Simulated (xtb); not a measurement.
Species: CH$_{3}$NS, SMILES `NC=S` (charge 0, multiplicity 1).

Give a relaxed geometry from GFN2-xTB in xtb.

One answer among several that fit: the end point of this relaxation (other conformers can exist; outside a Z-matrix the atoms follow the SMILES, hydrogens last).
Z-matrix (Å, degrees):
```
C
N 1 1.3371
H 2 1.0055 1 122.54
H 2 1.0081 3 119.09 1 -180.00
H 1 1.0862 2 115.24 3 -0.01
S 1 1.6266 5 120.96 2 179.98
```
